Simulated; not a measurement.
Reactions of `B[SiH](C)B[SiH3]`.

Calculated with an electronic-structure code (gas phase, PBE0-D4/def2-TZVP geometries, no zero-point term in ΔE). CCSD(T)/CBS adds triple-zeta CCSD(T) − MP2 to the extrapolated MP2 energy (def2 sets, frozen cores). This one scheme is used for every species. DFT in def2-TZVPP. Elements past krypton have def2 core potentials. For Te outer-core shells are correlated without core-valence functions, which leaves a few kJ/mol of doubt a bond. One conformer a species, not always the lowest.

```json
{"reaction": "`B[SiH](C)B[SiH3]` + `BSC` → `BSCB[SiH3]` + `B[SiH2]C`", "CCSD(T)/CBS(def2) (eV)": "?"}
{"reaction": "`B[SiH](C)B[SiH3]` + `N[SiH](F)F` → `BN[SiH](F)F` + `C[SiH2]B[SiH3]`", "CCSD(T)/CBS(def2) (eV)": "-1.55"}
{"reaction": "`B[SiH](C)B[SiH3]` + `C=CCN[SiH3]` → `BN([SiH3])CC=C` + `C[SiH2]B[SiH3]`", "CCSD(T)/CBS(def2) (eV)": "-1.70"}
{"reaction": "`B[SiH](C)B[SiH3]` + `CC[SiH2]C` → `B[SiH](C)CC` + `C[SiH2]B[SiH3]`", "CCSD(T)/CBS(def2) (eV)": "0.12"}
{"reaction": "`B[SiH](C)B[SiH3]` + `[AlH2][SiH3]` → `[SiH3][BH][AlH][SiH3]` + `B[SiH2]C`", "CCSD(T)/CBS(def2) (eV)": "0.05"}
{"reaction": "`B[SiH](C)B[SiH3]` + `N=C(N)F` → `BNC(=N)F` + `C[SiH2]B[SiH3]`", "CCSD(T)/CBS(def2) (eV)": "-1.46"}
{"reaction": "`B[SiH](C)B[SiH3]` + `CNC` → `CN(C)B[SiH3]` + `B[SiH2]C`", "CCSD(T)/CBS(def2) (eV)": "-1.77"}
{"reaction": "`B[SiH](C)B[SiH3]` + `NC[TeH]` → `BNC[TeH]` + `C[SiH2]B[SiH3]`", "CCSD(T)/CBS(def2) (eV)": "-1.83"}
{"reaction": "`B[SiH](C)B[SiH3]` + `CC(N)=O` → `BNC(C)=O` + `C[SiH2]B[SiH3]`", "CCSD(T)/CBS(def2) (eV)": "?"}
{"reaction": "`B[SiH](C)B[SiH3]` + CH₃SH → `CSB[SiH3]` + `B[SiH2]C`", "CCSD(T)/CBS(def2) (eV)": "?"}
```

Problem. Fill in the missing values. (Estimate.)

Solution. The calculation gave: `B[SiH](C)B[SiH3]` + `BSC` → `BSCB[SiH3]` + `B[SiH2]C`: -0.09 eV; `B[SiH](C)B[SiH3]` + `CC(N)=O` → `BNC(C)=O` + `C[SiH2]B[SiH3]`: -1.40 eV; `B[SiH](C)B[SiH3]` + CH₃SH → `CSB[SiH3]` + `B[SiH2]C`: -1.28 eV.

Largest T1 diagnostic: 0.015, for `B[SiH](C)B[SiH3]`.

Wall times of runs on species here (6 to 16 atoms): PBE0-D4/def2-TZVPP single point (23 runs), 0.35 to 4.9 s each on 2 to 4 threads; PBE0-D4/def2-TZVP relaxation (23 runs), 2.7 s to 2.1 min each on 2 to 4 threads; PBE0-D4/def2-TZVP vibrational analysis (15 runs), 7.5 s to 4.2 min each on 2 to 4 threads; CCSD(T)/def2-TZVPP single point (23 runs), 1.4 s to 9.3 min each on 2 to 4 threads, plus one NVIDIA H100 GPU for one of the runs. They ran on various AMD EPYC, Arm Neoverse and Intel Xeon processors (where recorded). Some hosts and some GPUs were shared with other jobs. The program was a development build.
